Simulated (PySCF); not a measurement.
Compound: C4H9NO2.
Atom-mapped SMILES: `[CH3:1][C:2]([CH3:3])([CH3:4])[N+:5](=[O:6])[O-:7]` (hydrogens: H8, H9, H10 on C1; H11, H12, H13 on C3; H14, H15, H16 on C4)

Method: TDDFT B3LYP/def2-SVPD, vertical, gas phase, core orbitals frozen in the response (PySCF). Geometry: GFN2-xTB; no solvent, vibrations or thermal averaging. Torsions of this conformer, `[CH3:1][C:2]([CH3:3])([CH3:4])[N+:5](=[O:6])[O-:7]`: C1–C2–N5–O6 120°.

```tsv
state	λ (nm)	E (eV)	f	symmetry	main configurations (H = HOMO, L = LUMO)
S1	289.8	4.28	0.0001	–	H→L (100%)
S2	266.9	4.64	0.0001	–	H-1→L (99%)
S3	181.9	6.82	0.0034	A″	H-3→L (99%)
S4	180.8	6.86	0.053	A′	H-4→L (50%), H-2→L (46%)
S5	173.9	7.13	0.100	A′	H-4→L (48%), H-2→L (45%)
S6	163.0	7.61	0.0024	A′	H-5→L (99%)
S7	160.4	7.73	0.0081	A′	H→L+1 (97%)
S8	155.3	7.98	0.0010	–	H-1→L+1 (98%)
```

Triplets, Tamm–Dancoff:

```
state  E (eV)  λ (nm)  main configurations (H = HOMO, L = LUMO)
   T1    3.74   331.6                                 H→L (99%)
   T2    3.80   326.6                               H-2→L (98%)
   T3    4.11   301.5                               H-1→L (99%)
```

The lowest singlet comes at 290 nm (413 kJ/mol) in the ultraviolet; it is dark (f under 0.0005); its leading configuration is HOMO→LUMO (100%). The strongest level in the table is S5 at 7.13 eV (174 nm, f = 0.100). Löwdin shares by element: HOMO oxygen 87%, nitrogen 4%; LUMO oxygen 55%, nitrogen 38%. The listed states span 3.71 eV, and the widest gap between neighbours is 2.17 eV (S2 to S3). Orbital energies (eV): HOMO-3 -10.01, HOMO-2 -8.92, HOMO-1 -8.58, HOMO -8.31, LUMO -2.08, LUMO+1 0.19, LUMO+2 1.19. The oscillator strengths of these states sum to 0.167; summed over the whole spectrum of an exact calculation they would give the number of electrons, 56 (Thomas–Reiche–Kuhn). Symmetry labels in Cs follow from the direction of the transition dipole and are given only for states with f of 0.002 or more. Only the lowest 8 singlets were computed, as vertical energies without vibronic structure.

Hardware: x86-64 server, one thread, on a shared host. Cost: 34 s.
